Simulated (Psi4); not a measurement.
## MP2, SCS-MP2 and SOS-MP2 from spin components

System: CH8BP (SMILES BC.P), singlet, geometry from GFN2-xTB. Level: MP2/def2-SVP (Psi4 1.11). Sums are taken with unrounded values, so a last digit can differ.

The Psi4 input:
```
memory 2 GB

molecule mol {
0 1
  B     0.335622    0.762235    0.624887
  H     0.320242    0.514529    1.792815
  H     1.344298    1.301727    0.282581
  C    -1.030640    1.447810    0.055806
  H    -1.167372    2.439839    0.480180
  H    -1.924245    0.873642    0.305939
  H    -1.019339    1.569249   -1.028578
  P     0.389087   -0.963774   -0.238529
  H     0.389795   -1.015851   -1.622699
  H    -0.673449   -1.833173   -0.054672
  H     1.399502   -1.891381   -0.036897
}

set basis def2-svp
set reference rhf
set freeze_core true

energy('mp2')
print_variables()
```

It gave an SCF energy of -407.761387 Eh, a same-spin correlation energy of -0.076023 Eh and an opposite-spin one of -0.314505 Eh.

### Question
Work out the MP2, SCS-MP2 (6/5 and 1/3) and SOS-MP2 (1.3 and 0) correlation and total energies.

### Answer
MP2: -0.314505 + (-0.076023) = -0.390529 Eh, total -408.151916 Eh, as the program printed. SCS-MP2: 1.2 × (-0.314505) + (-0.076023)/3 = -0.402748 Eh, total -408.164134 Eh. SOS-MP2: 1.3 × (-0.314505) = -0.408857 Eh, total -408.170244 Eh. Opposite spins carry 81 % of the MP2 correlation; same-spin pairs are already kept apart by exchange.
